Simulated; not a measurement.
Reactions of CH5FOSn (`[CH3][SnH]([OH])[F]`).

Gas-phase electronic energies from the program, PBE0-D4/def2-TZVP geometries. CBS: MP2 limit from def2 TZ/QZ plus the TZ coupled-cluster correction, frozen cores. This one scheme is used for every species. Functionals use def2-TZVPP. def2 core potentials past Kr. For Ge, Sn, Te outer-core shells are correlated without core-valence functions, which leaves a few kJ/mol of doubt a bond. Scalar relativity is left out up to krypton. Each species was taken in one conformer, which may not be the lowest.

```tsv
reaction	CCSD/CBS(def2) (kJ/mol)	ωB97X-V (kJ/mol)	B2PLYP (kJ/mol)
`[CH3][SnH]([OH])[F]` + `OB(O)Cl` → `COB(O)Cl` + `[OH][SnH2][F]`	96	85	90
`[CH3][SnH]([OH])[F]` + `N[SiH2][GeH2][SH]` → `[NH2][SnH]([OH])[F]` + `C[SiH2][GeH2][SH]`	28	24	27
`[CH3][SnH]([OH])[F]` + `CO[Si]O` → `C[O][SnH]([CH3])[OH]` + `O[Si]F`	6	11	9
`[CH3][SnH]([OH])[F]` + `C[Te]BF` → `[OH][SnH]([F])[F]` + `CB[Te]C`	52	50	55
`[CH3][SnH]([OH])[F]` + `CCl` → `[CH3][SnH]([F])[CH2]Cl` + H₂O	48	54	57
```

Q: Give the CCSD(T)/CBS values in the same order. (Estimate.)

A: Computed: 98, 26, 6, 51, 46 kJ/mol.

Largest T1 diagnostic: 0.015, for `O[Si]F`.

Wall-clock times of runs on species here: PBE0-D4/def2-TZVP vibrational analysis (11 runs), 0.8 s to 4 min each. They ran on 2 to 4 threads of various AMD EPYC, Arm Neoverse and Intel Xeon processors (where recorded). Some shared hosts; development build.
